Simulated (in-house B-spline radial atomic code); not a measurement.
A calculation on Ac: its settings, and results tabulated from the run. Computed with a radial B-spline atomic code at the basis-set limit: scalar-relativistic (X2C) PBE0, spin-polarised, spherical fractional occupations, Fermi nucleus of rms radius 5.66974 fm.

Command:
```bash
python run_scf.py task.json out
```
Settings (nuclear radius in fm, mass in u):
```
Z                89
configuration    [Rn] 6d1 7s2
hamiltonian      x2c
method           pbe0
spin_polarised   True
nucleus          fermi
rms_radius       5.66974
atomic_mass      227.02775
speed_of_light   137.035999084
```

Output (hartree, bohr):
```
 radial grid: 76 intervals, B-splines of order 8, outer radius 50 bohr

 iter        energy (Eh)    residual
    1      -25709.839324    1.25e+00
    2      -25711.244646    1.10e-01
    3      -25711.560240    3.69e-02
    4      -25711.587285    1.58e-02
    5      -25711.589223    3.17e-03
    6      -25711.589708    1.07e-03
    7      -25711.589755    1.20e-04
    8      -25711.589756    4.94e-05
    9      -25711.589756    8.18e-06
   10      -25711.589756    1.64e-06
   11      -25711.589756    1.20e-07

 total energy                    -25711.58976
 kinetic                           30972.3712
 electron-nucleus                 -65920.4679
 Hartree                            9693.0871
 exact exchange                     -112.4123
 exchange-correlation               -344.1679

 orbital      occ     eigenvalue          <r>       <r^2>       <1/r>       r_max
 1s up      1.000     -3923.3563    0.0134092 0.000258352     132.406    0.007556
 1s down    1.000     -3923.3564    0.0134092 0.000258352     132.406    0.007556
 2s up      1.000      -725.6985    0.0592112  0.00422579     31.5313     0.05058
 2s down    1.000      -725.6980    0.0592112  0.00422579     31.5313     0.05058
 2p up      3.000      -613.9630    0.0548303  0.00370033     23.6952      0.0422
 2p down    3.000      -613.9626    0.0548303  0.00370033     23.6952      0.0422
 3s up      1.000      -181.7701     0.154565   0.0274966     11.1807      0.1437
 3s down    1.000      -181.7700     0.154565   0.0274966     11.1807      0.1437
 3p up      3.000      -150.1973     0.157601    0.028938     9.13648      0.1449
 3p down    3.000      -150.1972       0.1576   0.0289379     9.13648      0.1449
 3d up      5.000      -119.4023     0.144166   0.0243129     8.30999      0.1186
 3d down    5.000      -119.4020     0.144166   0.0243129     8.30998      0.1186
 4s up      1.000       -45.5894     0.337624    0.128795      4.6853       0.321
 4s down    1.000       -45.5891     0.337624    0.128795     4.68528       0.321
 4p up      3.000       -35.1501     0.360835    0.148031     3.95986        0.34
 4p down    3.000       -35.1498     0.360834    0.148031     3.95985        0.34
 4d up      5.000       -23.5703     0.377134    0.163857     3.51984       0.345
 4d down    5.000       -23.5698     0.377134    0.163857     3.51982       0.345
 5s up      1.000        -9.9166     0.716384     0.57361     2.00918      0.6761
 5s down    1.000        -9.9152     0.716396    0.573636     2.00918      0.6761
 5p up      3.000        -6.7206     0.802985    0.723715     1.69484      0.7472
 5p down    3.000        -6.7192     0.803032    0.723804     1.69474      0.7472
 4f up      7.000       -11.3537      0.37883      0.1688     3.15219      0.3025
 4f down    7.000       -11.3533     0.378825    0.168794     3.15221      0.3025
 5d up      5.000        -3.0709     0.961625     1.05159     1.37149      0.8577
 5d down    5.000        -3.0697     0.961611     1.05144     1.37138      0.8578
 6s up      1.000        -1.5923      1.61158     2.90188    0.825979       1.471
 6s down    1.000        -1.5864      1.60696     2.88421    0.828612       1.469
 6p up      3.000        -0.8173      1.97377     4.38736    0.653568       1.748
 6p down    3.000        -0.8047      1.96329     4.33903    0.657539       1.743
 6d up      1.000        -0.0723      3.66842     16.1668    0.354122       2.702
 7s up      1.000        -0.1720      4.33275     21.1389    0.290165       3.776
 7s down    1.000        -0.1575      4.40337     21.8748     0.28492       3.808
```

Cost of the run: 1 s on 1 thread of Intel(R) Xeon(R) Platinum 8259CL CPU @ 2.50GHz (shared host).

Caution: exact exchange at fractional occupations of open shells leaves self-interaction of up to several eV.

One-electron X2C: radii and densities carry no picture-change correction, so inner-shell <1/r> comes out high (for 1s by about 2 % at Z = 33, 5 % at 54, 10 % at 75, 30 % at 118) and <r> low.
